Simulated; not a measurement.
PBE against PBE0 for Ga(Me)(NH2) (SMILES [CH3][Ga][NH2]), multiplicity 2. Each level is taken at its own relaxed geometries (where no basis is named, def2-TZVP; DFT functionals carry a dispersion term only where D3 is named).

The structure compared is the lowest at PBE0 among those that both levels reach and that pass the checks made (modes over 15 cm⁻¹, clear bonding, no singlet with degenerate open orbitals and, where defined, T1 under 0.022 for singlets or 0.03 for open shells and <S²> within 0.1 of the pure value). Its geometry at PBE0:

```xyz
8

Ga     0.4097     0.2112     0.9455
C     -0.2282     1.2883    -0.6104
H     -1.0600     1.9254    -0.3056
H     -0.5567     0.6174    -1.4079
H      0.5763     1.9261    -0.9794
N      0.3079    -1.6140     0.8140
H     -0.0484    -2.1037     0.0074
H      0.5992    -2.2506     1.5362
```
Charge 0, spin multiplicity 2.

| quantity | PBE | PBE0 | PBE − PBE0 |
|---|---|---|---|
| lost Ga–C, N–H, N–H; formed Ga–H, Ga–H, C–N (bonds: 3 C–H, 1 C–N, 2 Ga–H, 1 Ga–N) (Cs) above [CH3][Ga][NH2] (Cs) (kcal/mol) | 43.4 | 43.5 | -0.2 |
| lost Ga–N, C–H, C–H, C–H; formed Ga–H, Ga–H, Ga–H, C–N (bonds: 1 C–Ga, 1 C–N, 3 Ga–H, 2 H–N) (Cs) above [CH3][Ga][NH2] (Cs) (kcal/mol) | 73.1 | 74.4 | -1.3 |
| mean C–Ga bond (Å) | 2.018 | 1.997 | +0.021 |
| mean C–H bond (Å) | 1.098 | 1.092 | +0.007 |
| mean N–Ga bond (Å) | 1.852 | 1.833 | +0.020 |
| mean N–H bond (Å) | 1.017 | 1.007 | +0.009 |
| highest mode (cm⁻¹) | 3582 | 3704 | -122 |
| harmonic zero-point energy (kcal/mol) | 36.16 | 37.48 | -1.31 |

Energy differences are electronic, without zero-point terms. The ab initio and DFT runs are unrestricted. Only some starts were tried; other isomers or loose complexes may lie lower. Modes are matched by rank, not by symmetry. 

PBE0 is itself an approximate functional, so these are differences between two approximations. Differences are taken before rounding.
Like structures have the same bonds, angles within 12° and torsions within 30°; open shells and d-metal species must also agree within 0.045 Å and 12 % in the top mode, and such a diatomic may not be both longer by over 0.015 Å and stiffer by over 3 % at one level, to screen out the grossest mismatches of electronic state.
Bonds are judged by distance (1.2 times the sum of covalent radii, 1.32 for bridging hydrogen, 1.5 where pieces are held stiffly; atoms across a flat four-ring of two O, N, S or halogen bridges, and doubly bridged s-block atoms, are not joined).
